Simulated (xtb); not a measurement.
xtb input (GFN2-xTB):

```bash
xtb mol.xyz --gfn 2 --ohess tight --chrg 0 --uhf 1
```
mol.xyz:
```
19

C      1.20289566    -0.64477831     0.13731256
C      2.06650697     0.51815213     0.70788911
C     -0.24685402    -0.17924016    -0.25091992
C     -1.06703577    -1.45687808    -0.75862427
C     -0.32622589     0.89879729    -1.30405988
C     -0.99293915     0.30725247     1.08681430
H      1.19247560    -1.44537257     0.85593111
H      1.60773309     0.90466396     1.60913976
H      2.17422130     1.35658075    -0.02722554
H      3.04404274     0.11331145     0.91229447
H     -2.15106643    -1.19223643    -0.84722421
H     -0.74613025    -1.76807644    -1.65920305
H     -1.01160346    -2.30879758    -0.00782480
H      0.08877945     0.55751543    -2.25642635
H     -1.43761930     1.18307735    -1.49555748
H      0.18731595     1.79595466    -0.99431638
H     -2.07262401     0.44921114     0.92190817
H     -0.51846750     1.22797411     1.44171344
H     -0.89715485    -0.43412495     1.89293866
```

Output:

```
           -------------------------------------------------
          |                Calculation Setup                |
           -------------------------------------------------

           -------------------------------------------------
          |                 G F N 2 - x T B                 |
           -------------------------------------------------

        Reference                      10.1021/acs.jctc.8b01176
      * Hamiltonian:
        H0-scaling (s, p, d)           1.850000    2.230000    2.230000
        zeta-weighting                 0.500000
      * Dispersion:
        s8                             2.700000
        a1                             0.520000
        a2                             5.000000
        s9                             5.000000
      * Repulsion:
        kExp                           1.500000    1.000000
        rExp                           1.000000
      * Coulomb:
        alpha                          2.000000
        third order                    shell-resolved
        anisotropic                    true
        a3                             3.000000
        a5                             4.000000
        cn-shift                       1.200000
        cn-exp                         4.000000
        max-rad                        5.000000

          ...................................................
          :                      SETUP                      :
          :.................................................:
          :  # basis functions                  37          :
          :  # atomic orbitals                  37          :
          :  # shells                           25          :
          :  # electrons                        37          :
          :  max. iterations                   250          :
          :  Hamiltonian                  GFN2-xTB          :
          :  restarted?                      false          :
          :  GBSA solvation                  false          :
          :  PC potential                    false          :
          :  electronic temp.          300.0000000     K    :
          :  accuracy                    1.0000000          :
          :  -> integral cutoff          0.2500000E+02      :
          :  -> integral neglect         0.1000000E-07      :
          :  -> SCF convergence          0.1000000E-05 Eh   :
          :  -> wf. convergence          0.1000000E-03 e    :
          :  Broyden damping             0.4000000          :
          :  net charge                          0          :
          :  unpaired electrons                  1          :
          ...................................................

 iter      E             dE          RMSdq      gap      omega  full diag
   1    -19.6057338 -0.196057E+02  0.250E+00    9.23       0.0  T
   2    -19.6436445 -0.379107E-01  0.131E+00    9.13       1.0  T
   3    -19.6445536 -0.909074E-03  0.627E-01    9.38       1.0  T
   4    -19.6446397 -0.861393E-04  0.227E-01    9.23       1.0  T
   5    -19.6450996 -0.459886E-03  0.648E-02    9.31       1.0  T
   6    -19.6451002 -0.617357E-06  0.176E-02    9.31       1.3  T
[...]
eigval :       -0.00    -0.00    -0.00    -0.00    -0.00     0.00
eigval :       27.71    96.82   184.52   234.10   247.43   252.31
eigval :      275.00   338.81   358.74   406.51   458.28   493.82
eigval :      769.47   911.45   945.96   958.47   958.95   983.98
eigval :     1019.49  1021.16  1073.68  1157.99  1187.47  1211.56
eigval :     1275.65  1342.92  1391.12  1398.42  1402.77  1422.05
eigval :     1467.94  1481.48  1489.47  1494.78  1499.65  1503.43
eigval :     1509.26  1516.23  2895.44  2934.88  3018.32  3024.19
eigval :     3027.49  3030.68  3033.83  3034.93  3035.75  3038.06
eigval :     3038.94  3047.36  3108.26
 reduced masses (amu)
   1:  9.65   2:  8.88   3:  9.55   4:  9.19   5:  9.65   6: 10.15   7:  6.60   8:  1.76
   9:  1.41  10:  1.99  11:  6.52  12:  1.64  13:  5.15  14:  7.97  15:  7.13  16:  7.86
  17:  8.71  18:  8.40  19:  9.42  20:  6.93  21:  5.73  22:  4.68  23:  3.43  24:  3.68
  25:  4.05  26:  3.93  27:  4.17  28:  8.29  29:  8.02  30:  7.63  31:  7.83  32:  8.04
  33:  3.12  34:  3.15  35:  2.98  36:  3.02  37:  1.64  38:  1.63  39:  1.61  40:  1.60
  41:  1.58  42:  1.60  43:  1.58  44:  1.63  45:  1.89  46:  1.49  47:  1.82  48:  1.90
  49:  1.95  50:  1.90  51:  1.75  52:  1.78  53:  1.69  54:  1.36  55:  1.43  56:  1.54
  57:  1.82
 IR intensities (km·mol⁻¹)
   1:  0.00   2:  0.03   3:  0.02   4:  0.02   5:  0.01   6:  0.00   7:  0.07   8:  2.10
   9:  0.09  10:  0.47  11:  2.17  12:  0.90  13:  2.94  14:  0.69  15:  7.04  16:  0.60
  17:  8.04  18:  0.90  19:  0.05  20:  1.39  21:  1.25  22:  0.83  23:  0.29  24:  2.05
  25:  0.99  26:  1.17  27: 10.02  28: 15.80  29: 14.28  30: 17.18  31: 11.41  32:  4.17
  33:  1.79  34:  1.63  35:  5.08  36:  0.96  37:  3.27  38:  2.46  39:  0.91  40:  0.28
  41:  0.99  42:  2.38  43:  2.38  44:  3.96  45: 30.21  46: 26.99  47:  9.77  48:  3.43
  49:  2.97  50:108.14  51:  7.30  52: 36.81  53: 39.90  54: 55.90  55: 54.67  56: 44.86
  57: 58.24
 Raman intensities (Ä⁴*amu⁻¹)
   1:  0.00   2:  0.00   3:  0.00   4:  0.00   5:  0.00   6:  0.00   7:  0.00   8:  0.00
   9:  0.00  10:  0.00  11:  0.00  12:  0.00  13:  0.00  14:  0.00  15:  0.00  16:  0.00
  17:  0.00  18:  0.00  19:  0.00  20:  0.00  21:  0.00  22:  0.00  23:  0.00  24:  0.00
  25:  0.00  26:  0.00  27:  0.00  28:  0.00  29:  0.00  30:  0.00  31:  0.00  32:  0.00
  33:  0.00  34:  0.00  35:  0.00  36:  0.00  37:  0.00  38:  0.00  39:  0.00  40:  0.00
  41:  0.00  42:  0.00  43:  0.00  44:  0.00  45:  0.00  46:  0.00  47:  0.00  48:  0.00
  49:  0.00  50:  0.00  51:  0.00  52:  0.00  53:  0.00  54:  0.00  55:  0.00  56:  0.00
  57:  0.00
 output can be read by thermo (or use thermo option).
 writing <g98.out> molden fake output.
 recommended (thermochemical) frequency scaling factor: 1.0
           -------------------------------------------------
          |             Thermodynamic Functions             |
           -------------------------------------------------

c1  symmetry found (for desy threshold:  0.10E+00) used in thermo

          ...................................................
          :                      SETUP                      :
          :.................................................:
Note: The following floating-point exceptions are signalling: IEEE_UNDERFLOW_FLAG IEEE_DENORMAL
normal termination of xtb
          :  # frequencies                          51      :
          :  # imaginary freq.                       0      :
          :  linear?                             false      :
          :  only rotor calc.                    false      :
          :  symmetry                               c1      :
          :  rotational number                       1      :
          :  scaling factor                  1.0000000      :
          :  rotor cutoff                   50.0000000 cm⁻¹ :
          :  imag. cutoff                  -20.0000000 cm⁻¹ :
          :.................................................:

    mode    ω/cm⁻¹     T·S(HO)/kcal·mol⁻¹    T·S(FR)/kcal·mol⁻¹   T·S(vib)
   ------------------------------------------------------------------------
       1     27.71    -1.78511 (  8.61%)    -1.23040 ( 91.39%)    -1.27819
       2     96.82    -1.04868 ( 93.36%)    -0.86047 (  6.64%)    -1.03618
       3    184.52    -0.68045 ( 99.46%)    -0.66959 (  0.54%)    -0.68039
       4    234.10    -0.55077 ( 99.79%)    -0.59911 (  0.21%)    -0.55087
       5    247.43    -0.52141 ( 99.83%)    -0.58271 (  0.17%)    -0.52152
       6    252.31    -0.51114 ( 99.85%)    -0.57693 (  0.15%)    -0.51125
       7    275.00    -0.46648 ( 99.89%)    -0.55143 (  0.11%)    -0.46657
   ------------------------------------------------------------------------

   temp. (K)  partition function   enthalpy   heat capacity  entropy
                                   cal/mol     cal/K/mol   cal/K/mol   J/K/mol
 298.15  VIB   365.                 3896.001     24.920     23.050
         ROT  0.163E+06              888.752      2.981     26.833
         INT  0.595E+08             4784.754     27.901     49.882
         TR   0.760E+27             1481.254      4.968     39.222
         TOT                        6266.0076    32.8692    89.1039   372.8105

       T/K    H(0)-H(T)+PV         H(T)/Eh          T*S/Eh         G(T)/Eh
   ------------------------------------------------------------------------
    298.15    0.998552E-02    0.180932E+00    0.423361E-01    0.138596E+00
   ------------------------------------------------------------------------

         :::::::::::::::::::::::::::::::::::::::::::::::::::::
         ::                  THERMODYNAMIC                  ::
         :::::::::::::::::::::::::::::::::::::::::::::::::::::
         :: total free energy         -19.266409414014 Eh   ::
         ::.................................................::
         :: total energy              -19.405005673356 Eh   ::
         :: zero point energy           0.170946857962 Eh   ::
         :: G(RRHO) w/o ZPVE           -0.032350598620 Eh   ::
         :: G(RRHO) contrib.            0.138596259342 Eh   ::
         :::::::::::::::::::::::::::::::::::::::::::::::::::::

optimized geometry written to: xtbopt.xyz

           -------------------------------------------------
          | TOTAL ENERGY              -19.405005673356 Eh   |
          | TOTAL ENTHALPY            -19.224073296691 Eh   |
          | TOTAL FREE ENERGY         -19.266409414014 Eh   |
          | GRADIENT NORM               0.000107139476 Eh/α |
          | HOMO-LUMO GAP              10.241268189652 eV   |
           -------------------------------------------------

------------------------------------------------------------------------
------------------------------------------------------------------------
 total:
 SCF:
 ANC optimizer:
 analytical hessian:
```
